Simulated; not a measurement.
Reaction (formal exchange of groups at the Si–S bond): `CO[SiH2]S[SiH3]` + `[OH][SbH2]` → `[OH][SbH][SiH3]` + `CO[SiH2]S`

Computed with an electronic-structure code on PBE0-D4/def2-TZVP structures; ΔE is electronic, products minus reactants. CBS: MP2 limit from def2 TZ/QZ plus the TZ coupled-cluster correction, frozen cores. This one scheme is used for every species. def2 core potentials past Kr. For Sb outer-core shells are correlated without core-valence functions, which leaves a few kJ/mol of doubt a bond. One conformer a species, not always the lowest.

`CO[SiH2]S[SiH3]`:

Z-matrix (Å, degrees):
```
C
O 1 1.410
H 1 1.091 2 108.1
H 1 1.095 2 111.1 3 119.3
H 1 1.096 2 111.4 3 -119.3
Si 2 1.633 1 123.9 3 178.0
S 6 2.139 2 112.6 1 59.0
H 6 1.477 2 105.7 1 177.4
H 6 1.490 2 110.6 1 -60.8
Si 7 2.136 6 97.7 2 -101.1
H 10 1.484 7 111.4 6 -68.5
H 10 1.483 7 106.3 6 172.0
H 10 1.486 7 111.0 6 52.9
```

`[OH][SbH2]`:

```xyz
5

O    -0.877   -0.273   -0.786
Sb    0.593    0.577    0.220
H    -1.133    0.289   -1.520
H    -0.104    0.266    1.754
H     1.520   -0.859    0.331
```

`[OH][SbH][SiH3]`:

Z-matrix (Å, degrees):
```
Si
Sb 1 2.580
H 1 1.489 2 108.7
H 1 1.486 2 109.4 3 -118.5
H 1 1.485 2 110.8 3 120.6
O 2 1.984 1 92.4 3 -163.3
H 2 1.717 1 90.2 3 -68.1
H 6 0.960 2 109.5 1 -146.8
```

`CO[SiH2]S`:

```xyz
10

C     0.959    1.082    0.851
O     0.109   -0.037    0.732
Si   -0.761   -0.345   -0.623
S    -1.650   -2.264   -0.485
H     1.547    0.967    1.762
H     1.647    1.160    0.000
H     0.385    2.012    0.922
H     0.144   -0.249   -1.800
H    -1.898    0.597   -0.777
H    -0.483   -2.924   -0.582
```

```tsv
species	MP2/def2-SVP energy (Eh)
`CO[SiH2]S[SiH3]`	-1093.12243
`[OH][SbH2]`	-316.09247
`[OH][SbH][SiH3]`	-606.20577
`CO[SiH2]S`	-802.99422
```

**Question.** Work out ΔE.

**Answer.** ΔE = (-606.20577) + (-802.99422) − (-1093.12243) − (-316.09247) = 0.01491 Eh = +0.41 eV. CCSD(T)/CBS gives +0.39 eV.

Largest T1 diagnostic among the species: 0.014.

From PBE to PBE0 (25 % exact exchange), in def2-TZVPP and without D4, ΔE moves by +0.04 eV. At CCSD(T), def2-SVP lies −0.03 eV from the extrapolated value and def2-TZVPP +0.02 eV. The D4 term adds +0.07 eV with B3LYP and +0.04 eV with PBE0; it sums over pairs of atoms, weighted by their polarisabilities, and B3LYP, whose exchange is more repulsive, gets the larger term.

B3LYP here is the variant with VWN-RPA as its local correlation; programs differ in this.

Wall times of runs on species here (5 to 13 atoms): PBE0-D4/def2-TZVPP single point (4 runs), 1.1 to 4.9 s each on 2 to 4 threads; CCSD(T)/def2-SVP single point (4 runs), 0.9 to 7 s each on 2 to 4 threads; PBE0-D4/def2-TZVP relaxation (4 runs), 8.5 to 46 s each on 2 to 4 threads, plus one NVIDIA H100 GPU for one of the runs; CCSD(T)/def2-TZVPP single point (4 runs), 2 s to 4.9 min each on 2 to 4 threads, plus one NVIDIA H100 GPU for one of the runs; PBE0-D4/def2-TZVP vibrational analysis (4 runs), 27 s to 3.7 min each on 2 to 4 threads, plus one NVIDIA H100 GPU for one of the runs. They ran on AMD EPYC 7R13 or Arm Neoverse V1 (where recorded). Some hosts and some GPUs were shared, so the times are rough. The program was a development build.
